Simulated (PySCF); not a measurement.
B(H)(Cl)2(NH3) (BCl2H4N), SMILES ClBCl.N (of its parts, which are bonded in the computed structure), neutral, multiplicity 1. Atoms are numbered in the order given.

```xyz
8

B     -0.5491     0.2109     0.0000
H     -1.7466     0.3748     0.0000
Cl     0.0795    -0.5677     1.5552
Cl     0.0795    -0.5677    -1.5552
N      0.1314     1.6917     0.0000
H      1.1525     1.5957     0.0000
H     -0.1415     2.2171     0.8359
H     -0.1415     2.2171    -0.8359
```
Charge 0, spin multiplicity 1.

Geometry optimised at B3LYP-D3(BJ)/def2-SVP.

Method: KT2/pcSseg-1 run with PySCF.

GIAO shieldings, no solvent; atoms alike by connectivity are averaged. δ = σ(ref) − σ: ¹¹B against BF3 (σ = 89.8 ppm); ¹H against TMS (σ = 31.47 ppm); ³⁵Cl against HCl (σ = 945.4 ppm); ¹⁵N against NH3 (σ = 266.2 ppm), references at their B3LYP-D3(BJ)/def2-TZVP geometries, non-relativistic (without spin–orbit terms, shifts of atoms bonded to Cl or Br come out too high).

Computed chemical shifts:
| nucleus | atoms | count | δ (ppm) |
|---|---|---|---|
| ¹¹B | B1 | 1 | -11.3 |
| ¹H | H2 | 1 | 4.49 |
| ¹H | H6, H7, H8 | 3 | 3.10 |
| ³⁵Cl | Cl3, Cl4 | 2 | 74.1 |
| ¹⁵N | N5 | 1 | 77.7 |
